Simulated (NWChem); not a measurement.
System: CH7AlO; SMILES of its parts CO.[AlH3]

Parts of the log:

```
             Northwest Computational Chemistry Package (NWChem) 7.3.0
             --------------------------------------------------------

 C1  symmetry detected

                             Geometry "geometry" -> ""
                             -------------------------

 Output coordinates in angstroms (scale by  1.889725989 to convert to a.u.)

  No.       Tag          Charge          X              Y              Z
 ---- ---------------- ---------- -------------- -------------- --------------
    1 Al                  13.0000    -0.10740003    -1.30689967     0.00383707
    2 H                    1.0000    -1.01493937    -1.21077343    -1.31894409
    3 H                    1.0000     1.33502155    -1.98669203    -0.15762362
    4 H                    1.0000    -0.87902132    -1.38705330     1.40196949
    5 C                    6.0000    -0.35846410     1.70118765    -0.01089591
    6 O                    8.0000     0.57109659     0.59567992     0.08371030
    7 H                    1.0000     0.16766750     2.63517443     0.20169367
    8 H                    1.0000    -1.11448583     1.51943648     0.75273796
    9 H                    1.0000    -0.82626077     1.72897417    -0.99902811
   10 H                    1.0000     1.31023055     0.71806414    -0.53499406

 Effective nuclear repulsion energy (a.u.)     112.0257760501

  pbe96 is a nonlocal functional; adding pw91lda local functional.

                                 NWChem DFT Module
                                 -----------------

 Summary of "ao basis" -> "ao basis" (spherical)
 ------------------------------------------------------------------------------
       Tag                 Description            Shells   Functions and Types
 ---------------- ------------------------------  ------  ---------------------
 Al                          sto-3g                  5        9   3s2p
 H                           sto-3g                  1        1   1s
 C                           sto-3g                  3        5   2s1p
 O                           sto-3g                  3        5   2s1p

            General Information
            -------------------
          SCF calculation type: DFT
          Wavefunction type:  closed shell.
          No. of atoms     :    10
          No. of electrons :    34
           Alpha electrons :    17
            Beta electrons :    17
          Charge           :     0
          Spin multiplicity:     1
          Use of symmetry is: off; symmetry adaption is: off
          Maximum number of iterations: 150
          AO basis - number of functions:    26
                     number of shells:    18
          Convergence on energy requested:  1.00D-06
          Convergence on density requested:  1.00D-05
          Convergence on gradient requested:  5.00D-04

              XC Information
              --------------
          PerdewBurkeErnzerhof Exchange Functional  1.000
            Perdew 1991 LDA Correlation Functional  1.000 local
           PerdewBurkeErnz. Correlation Functional  1.000 non-local

             Grid Information
             ----------------
          Grid used for XC integration:  medium
          Radial quadrature: Mura-Knowles
          Angular quadrature: Lebedev.
          Tag              B.-S. Rad. Rad. Pts. Rad. Cut. Ang. Pts.
          ---              ---------- --------- --------- ---------
          Al                  1.25       88          10.0       590
          H                   0.35       45          11.0       434
          C                   0.70       49          10.0       434
          O                   0.60       49           8.0       434
          Grid pruning is: on
          Number of quadrature shells:   501
          Spatial weights used:  Erf1

      Superposition of Atomic Density Guess
      -------------------------------------

 Sum of atomic energies:        -353.08766278

      Non-variational initial energy
      ------------------------------

 Total energy =    -352.936437
 1-e energy   =    -717.067500
 2-e energy   =     252.105287
 HOMO         =      -0.177000
 LUMO         =       0.380690

     ---------------------------------------------
      Total Density - Mulliken Population Analysis
     ---------------------------------------------

    Atom       Charge   Shell Charges
 -----------   ------   -------------------------------------------------------
    1 Al  13    12.03   2.00  1.98  5.78  1.09  1.17
    2 H    1     1.40   1.40
    3 H    1     1.39   1.39
    4 H    1     1.38   1.38
    5 C    6     5.76   1.99  1.25  2.52
    6 O    8     8.47   2.00  1.78  4.69
    7 H    1     0.97   0.97
    8 H    1     0.97   0.97
    9 H    1     0.97   0.97
   10 H    1     0.65   0.65

   convergence    iter        energy       DeltaE   RMS-Dens  Diis-err
 ---------------- ----- ----------------- --------- --------- ---------
 d= 0,ls=0.0,diis     1   -355.1235795411 -4.67D+02  4.46D-02  3.70D-01
 d= 0,ls=0.0,diis     2   -355.1239829811 -4.03D-04  2.40D-02  4.25D-01
 d= 0,ls=0.0,diis     3   -355.1863350513 -6.24D-02  5.13D-03  1.01D-02
 d= 0,ls=0.0,diis     4   -355.1875764608 -1.24D-03  1.85D-03  1.93D-03
 d= 0,ls=0.0,diis     5   -355.1879199589 -3.43D-04  1.71D-04  8.01D-06
  Resetting Diis
 d= 0,ls=0.0,diis     6   -355.1879212695 -1.31D-06  5.08D-05  1.50D-06
 d= 0,ls=0.0,diis     7   -355.1879215187 -2.49D-07  9.01D-06  1.11D-08

         Total DFT energy =     -355.187921518705
      One electron energy =     -714.915074006618
           Coulomb energy =      282.766900595524
    Exchange-Corr. energy =      -35.065524157731
 Nuclear repulsion energy =      112.025776050121

 Numeric. integr. density =       34.000017862938

                       DFT Final Molecular Orbital Analysis
                       ------------------------------------

 Vector   15  Occ=2.000000D+00  E=-1.863808D-01
              MO Center=  3.1D-01,  1.0D-01,  1.5D-01, r^2= 2.5D+00
   Bfn.  Coefficient  Atom+Function         Bfn.  Coefficient  Atom+Function
  ----- ------------  ---------------      ----- ------------  ---------------
    22      0.617973   6 O  pz               20      0.401100   6 O  px
    21      0.356235   6 O  py                6      0.229761   1 Al s
    12      0.225879   4 H  s                25      0.204894   9 H  s
    11      0.193049   3 H  s                23     -0.170541   7 H  s
     8     -0.141477   1 Al py                2     -0.116689   1 Al s

 Vector   16  Occ=2.000000D+00  E=-1.148023D-01
              MO Center=  3.1D-01, -1.6D+00,  2.7D-01, r^2= 2.3D+00
   Bfn.  Coefficient  Atom+Function         Bfn.  Coefficient  Atom+Function
  ----- ------------  ---------------      ----- ------------  ---------------
    11      0.599859   3 H  s                12     -0.458118   4 H  s
     7      0.340401   1 Al px                3     -0.189594   1 Al px
    10     -0.140933   2 H  s                 9     -0.139484   1 Al pz
     8     -0.099994   1 Al py                5      0.077945   1 Al pz
     4      0.055577   1 Al py               14      0.042956   5 C  s

 Vector   17  Occ=2.000000D+00  E=-1.081009D-01
              MO Center= -6.3D-01, -1.2D+00, -3.2D-01, r^2= 2.4D+00
   Bfn.  Coefficient  Atom+Function         Bfn.  Coefficient  Atom+Function
  ----- ------------  ---------------      ----- ------------  ---------------
    10      0.618999   2 H  s                12     -0.419365   4 H  s
     9     -0.341220   1 Al pz                5      0.190349   1 Al pz
    11     -0.180872   3 H  s                22      0.159166   6 O  pz
     7     -0.124977   1 Al px               20      0.079919   6 O  px
     3      0.069608   1 Al px               19      0.055772   6 O  s

 Vector   18  Occ=0.000000D+00  E= 1.543196D-01
              MO Center=  2.8D-01,  7.7D-01, -1.4D-01, r^2= 2.1D+00
   Bfn.  Coefficient  Atom+Function         Bfn.  Coefficient  Atom+Function
  ----- ------------  ---------------      ----- ------------  ---------------
    19      0.841703   6 O  s                26     -0.585491  10 H  s
    16      0.575477   5 C  py               15     -0.497995   5 C  px
     8     -0.366608   1 Al py               21      0.360162   6 O  py
    22     -0.335033   6 O  pz               14     -0.269178   5 C  s
     4      0.154315   1 Al py                6     -0.149865   1 Al s

 Vector   19  Occ=0.000000D+00  E= 2.692034D-01
              MO Center=  5.9D-01,  8.5D-01, -1.7D-01, r^2= 1.6D+00
   Bfn.  Coefficient  Atom+Function         Bfn.  Coefficient  Atom+Function
  ----- ------------  ---------------      ----- ------------  ---------------
    26      0.852896  10 H  s                20     -0.723627   6 O  px
    15     -0.520045   5 C  px               21      0.353435   6 O  py
    14     -0.345811   5 C  s                22      0.326767   6 O  pz
    24     -0.318010   8 H  s                16      0.283148   5 C  py
     8      0.202868   1 Al py               17      0.202768   5 C  pz

 Vector   20  Occ=0.000000D+00  E= 2.918732D-01
              MO Center= -2.5D-02, -8.1D-01,  1.9D-03, r^2= 2.9D+00
   Bfn.  Coefficient  Atom+Function         Bfn.  Coefficient  Atom+Function
  ----- ------------  ---------------      ----- ------------  ---------------
     8      0.933325   1 Al py               21      0.418939   6 O  py
     4     -0.360571   1 Al py               26     -0.360913  10 H  s
    16      0.334262   5 C  py                7      0.267528   1 Al px
    23     -0.254133   7 H  s                24      0.234718   8 H  s
    11      0.201882   3 H  s                12      0.177043   4 H  s

     ---------------------------------------------
      Total Density - Mulliken Population Analysis
     ---------------------------------------------

[...]
```

Level: PBE/STO-3G. All runs use the structure optimised with B3LYP/6-31G* (spherical d).

### Question
Reconstruct the input file.

### Answer
Several could match; the one computed here: the input that was run:
```
start job
memory heap 200 mb stack 900 mb global 1100 mb
geometry units angstroms noautoz
  Al    -0.073851    -1.288287    -0.059769
  H     -0.710652    -1.130270    -1.526784
  H      1.377506    -1.962430     0.028895
  H     -1.099416    -1.430950     1.158616
  C     -0.338858     1.717751     0.013350
  O      0.563011     0.607503     0.235076
  H      0.129873     2.640154     0.365208
  H     -1.226337     1.502569     0.608175
  H     -0.608026     1.791461    -1.044065
  H      1.406463     0.756785    -0.223613
end
basis spherical
  * library sto-3g
end
dft
  xc xpbe96 cpbe96
  iterations 150
  mulliken
end
task dft energy
```
